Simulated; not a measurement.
Neutral dysprosium, configuration [Kr] 4d10 4f10 5s1.5 5p6 6s2 6p0.5 (fractional occupations, a model configuration). All-electron calculation, scalar-relativistic Kohn-Sham, LDA (Slater exchange, Perdew-Wang correlation), spin-polarised, spherical densities, point nucleus; open shells are filled with parallel spins first (spin-orbit coupling, left out, can overturn this in heavy ions). Program: a radial shooting solver on a logarithmic mesh with Libxc functionals.

X-ray form factor f0, the Fourier transform of the density (f0(0) = 66):

sin(theta)/lambda (1/angstrom)  f0 (electrons)
0.05                                    64.571
0.1                                     61.508
0.15                                    58.157
0.2                                     54.791
0.25                                    51.423
0.3                                     48.131
0.4                                     42.141
0.5                                     37.126
0.6                                     32.942
0.8                                     26.373
1                                       21.729
1.25                                    18.010
1.5                                     15.638
2                                       12.083

Timing: the calculation behind this took 0.39 s (wall time) on one thread (processor not recorded).
